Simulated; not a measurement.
The same path of C2H6BN (10 atoms, charge 0, multiplicity 1) was run 3 times with different band settings. Lost on the way: C4–H9. Made: B1–C4, N3–H9.

Computed with RKS B3LYP-D4/6-31G.

Relaxed end points:

```xyz
10
Properties=species:S:1:pos:R:3
B 0.809 1.561 -0.611
C -0.377 1.099 -0.011
N -0.807 -0.198 0.310
C 0.119 -1.297 0.102
H 1.724 2.018 -1.182
H -1.106 1.883 0.214
H -1.453 -0.289 1.080
H 1.060 -1.179 0.672
H 0.379 -1.356 -0.964
H -0.347 -2.243 0.390
```

```xyz
10
Properties=species:S:1:pos:R:3
B 0.899 0.810 -0.411
C -0.515 1.074 -0.225
N -0.836 -0.359 0.264
C 0.688 -0.727 0.089
H 1.866 1.404 -0.770
H -1.342 1.771 -0.279
H -1.164 -0.449 1.232
H 1.088 -1.051 1.058
H -1.456 -0.917 -0.333
H 0.772 -1.556 -0.625
```

Common settings: movable images 7; climbing image yes; spring 5.0 eV/Å²; optimiser quadratic models (default); start path through a guess of the saddle point; iteration limit 60; end points relaxed.

| run | force threshold |
| --- | --- |
| 1 | 0.05 eV/Å |
| 2 | 0.2 eV/Å |
| 3 | 0.5 eV/Å |

(1) What does each run give, and how far can it be trusted?

Results:

(1) Run 1: converged after 15 iterations, highest image 3.441 eV above the first end. Neighbouring images differ by up to 2.0 eV, so the band resolves the path poorly. A vibrational analysis at the climbing image gives one clearly imaginary mode, 1872i cm⁻¹: a first-order saddle point.
Run 2: converged after 11 iterations, highest image 3.443 eV above the first end. The threshold of 0.2 eV/Å is loose, so the images may lie well off the minimum-energy path. Neighbouring images differ by up to 2.0 eV, so the band resolves the path poorly. Another band between the same ends (7 images) ends at a top of the same energy, where a vibrational analysis finds 1 clearly imaginary mode.
Run 3: converged after 10 iterations, highest image 3.450 eV above the first end. The threshold of 0.5 eV/Å is loose, so the images may lie well off the minimum-energy path. Neighbouring images differ by up to 2.0 eV, so the band resolves the path poorly. The order of the stationary point at the top wasn't checked.
The orbitals stay closed-shell, which can raise the energy where a bond breaks towards radicals; this wasn't checked here. Limits of this set-up: no polarisation functions.

Wall times: B3LYP-D4/6-31G relaxation (2 runs, 10 atoms), 28 to 46 s each; B3LYP-D4/6-31G vibrational analysis, 2 min; B3LYP-D4/6-31G path search (3 runs, 10 atoms), 3.2 to 4.7 min each. They ran on one thread of Intel Xeon at 2.7 GHz. Launch command: `dft run input.yaml --threads 1 --pin off --max-ram 2048MiB --backend cpu --events-out ev --progress --plain --runs-dir out`. The times give a sense of scale, and aren't a controlled comparison. The hosts were shared, and the program was a development build.
